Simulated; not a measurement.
Reactions of BF₂H₄NSi, SMILES `N[SiH2]B(F)F`.

Calculated with an electronic-structure code (gas phase, PBE0-D4/def2-TZVP geometries, no zero-point term in ΔE). CBS: MP2 limit from def2 TZ/QZ plus the TZ coupled-cluster correction, frozen cores. This one scheme is used for every species. Elements past krypton have def2 core potentials. For Nb, Se outer-core shells are correlated without core-valence functions, which leaves a few kJ/mol of doubt a bond. Scalar relativity is left out up to krypton. Each species was taken in one conformer, which may not be the lowest. Close contacts that the SMILES don't draw, and that count in the energies: H···Al 1.86 Å in `N[SiH2]B[CH2][AlH2]`.

| reaction | CCSD/CBS(def2) (kJ/mol) |
| --- | --- |
| `N[SiH2]B(F)F` + `N[SiH](Cl)CCl` → `N[SiH2]C[SiH](N)Cl` + `FB(F)Cl` | -196 |
| `N[SiH2]B(F)F` + `OB[CH2][AlH2]` → `N[SiH2]B[CH2][AlH2]` + `OB(F)F` | -31 |
| `N[SiH2]B(F)F` + `C[SiH2]C` → `C[SiH2]CB(F)F` + `N[SiH3]` | -50 |
| `N[SiH2]B(F)F` + `C#CS[SiH3]` → `N[SiH2]S[SiH3]` + `C#CB(F)F` | -183 |
| `N[SiH2]B(F)F` + `N[SiH](O)S` → `N[SiH2]S[SiH](N)O` + `FBF` | -116 |
| `N[SiH2]B(F)F` + CH₃OH → `COB(F)F` + `N[SiH3]` | -160 |
| `N[SiH2]B(F)F` + `N=C=O` → `O=C=NB(F)F` + `N[SiH3]` | -122 |
| `N[SiH2]B(F)F` + `[OH][Nb]([OH])([F])=[S]` → `O[SiH2]B(F)F` + `[NH2][Nb]([OH])([F])=[S]` | 1 |
| `N[SiH2]B(F)F` + `CNC[SeH]` → `CNB(F)F` + `N[SiH2]C[SeH]` | -223 |
| `N[SiH2]B(F)F` + PH₃ → `N[SiH2]P` + `FBF` | -48 |

Problem. Give the CCSD(T)/CBS values in the same order. (Best estimate.)

Solution. Computed: -197, -38, -49, -181, -121, -158, -120, 2, -221, -49 kJ/mol.

Largest T1 diagnostic: 0.023, for `[OH][Nb]([OH])([F])=[S]`.

Wall-clock times of runs on species here (4 to 15 atoms): PBE0-D4/def2-TZVP relaxation (28 runs), 2.5 s to 3 min each on 2 to 4 threads, plus one NVIDIA H100 GPU for 3 of the runs; PBE0-D4/def2-TZVP vibrational analysis (21 runs), 8.5 s to 2.9 min each on 2 to 4 threads. They ran on various AMD EPYC, Arm Neoverse and Intel Xeon processors (where recorded). Some hosts and some GPUs were shared, so the times are rough. The program was a development build.
